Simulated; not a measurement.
Ideal-gas functions of Br2ClHSn (`[Cl][SnH]([Br])[Br]`) at 500 K and 1 bar, from a frequency run at PBE0-D4/def2-TZVP.

Molar mass 314.98 g/mol, point group Cs (symmetry number 1), electronic degeneracy 1, moments of inertia 394.873, 687.352, 971.647 u Å². Harmonic wavenumbers (cm⁻¹, unscaled): 74, 93, 108, 257, 280, 384, 548, 553, 1985.

Use S(trans) = R[1.5 ln M + 2.5 ln T − 1.1517]; rotational temperatures θ = 24.2544 K / I; S(rot) = R[ln(√π/σ · √(T³/θAθBθC)) + 1.5]; for each mode x = 1.438777 ν̃/T, S = R[x/(eˣ − 1) − ln(1 − e⁻ˣ)] and H = RT x/(eˣ − 1); 1 cm⁻¹ = 0.0119627 kJ/mol; R = 8.31446 J/(mol·K).

By hand: the entropy, in J/(mol·K).

Translation 191.3. Rotation: θ = 0.0614, 0.0353, 0.025 K, giving 135.6. Vibration, mode by mode: 21.19, 19.30, 18.06, 11.01, 10.33, 7.89, 5.34, 5.28, 0.19, in all 98.6. Electronic 0.0. Sum 425.5 J/(mol·K).

By hand: H − E and G − E in kJ/mol, counted from the electronic energy.

Zero-point energy ½ × 4282 × 0.0119627 = 25.6; thermal vibration 22.2; translation, rotation and pV give 4 RT = 16.6. H − E = 64.4 kJ/mol, and G − E = 64.4 − 500 × 425.5/1000 = -148.3 kJ/mol.

Vibration gives 23 % of the entropy, 58.6 J/(mol·K) of it from the modes under 150 cm⁻¹: soft modes count most, and the harmonic formula is weakest for them.

Wall times of runs on this molecule (5 atoms): PBE0-D4/def2-TZVP relaxation, 25 s; PBE0-D4/def2-TZVP vibrational analysis, 2 min. They ran on 4 threads of Arm Neoverse V2. The hosts were shared with other jobs. The program was a development build.
